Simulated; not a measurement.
Reactions of `CB[SiH2]BC`.

Gas-phase electronic energies from the program, PBE0-D4/def2-TZVP geometries. CCSD(T)/CBS is the MP2 limit (def2-TZVPP, def2-QZVPP) plus CCSD(T) − MP2 in def2-TZVPP, frozen cores. This one scheme is used for every species. Functionals use def2-TZVPP. def2 core potentials past Kr. For Ga, In outer-core shells are correlated without core-valence functions, which leaves a few kJ/mol of doubt a bond. Scalar relativity is left out up to krypton. Each species was taken in one conformer, which may not be the lowest.

| reaction | CCSD(T)/CBS(def2) (kJ/mol) |
| --- | --- |
| `CB[SiH2]BC` + `[CH3][GaH2]` → `CB[CH2][GaH2]` + `CB[SiH3]` | -51 |
| `CB[SiH2]BC` + PH₃ → `CBP` + `CB[SiH3]` | -41 |
| `CB[SiH2]BC` + `FCS` → `CBSCF` + `CB[SiH3]` | ? |
| `CB[SiH2]BC` + `BSBC` → `BS[SiH2]BC` + `CBBC` | ? |
| `CB[SiH2]BC` + `NBN` → `CBNBN` + `CB[SiH3]` | -140 |
| `CB[SiH2]BC` + `CC(O)=S` → `CBCC(O)=S` + `CB[SiH3]` | 1 |
| `CB[SiH2]BC` + `[SiH3]CN[SiH2]Cl` → `CBNC[SiH3]` + `CB[SiH2][SiH2]Cl` | ? |
| `CB[SiH2]BC` + `[InH3]` → `C[BH][InH2]` + `CB[SiH3]` | -3 |
| `CB[SiH2]BC` + H₂O → `CBO` + `CB[SiH3]` | -156 |
| `CB[SiH2]BC` + CH₄ → `CB[SiH2]C` + `BC` | 1 |

Q: Fill in the missing values. (Best estimate.)

A: the program gave: `CB[SiH2]BC` + `FCS` → `CBSCF` + `CB[SiH3]`: -111.8 kJ/mol; `CB[SiH2]BC` + `BSBC` → `BS[SiH2]BC` + `CBBC`: +18.7 kJ/mol; `CB[SiH2]BC` + `[SiH3]CN[SiH2]Cl` → `CBNC[SiH3]` + `CB[SiH2][SiH2]Cl`: -106.5 kJ/mol.

Largest T1 diagnostic: 0.017, for `CC(O)=S`.

Wall times of runs on species here (3 to 15 atoms): PBE0-D4/def2-TZVPP single point (25 runs), 0.2 to 6.5 s each; PBE0-D4/def2-TZVP relaxation (25 runs), 0.8 s to 2.3 min each; MP2/def2-QZVPP single point (20 runs), 7 to 50 s each; CCSD(T)/def2-TZVPP single point (25 runs), 0.3 s to 16 min each. They ran on 2 to 4 threads of various Arm Neoverse and Intel Xeon processors (where recorded). Some hosts were shared with other jobs. The program was a development build.
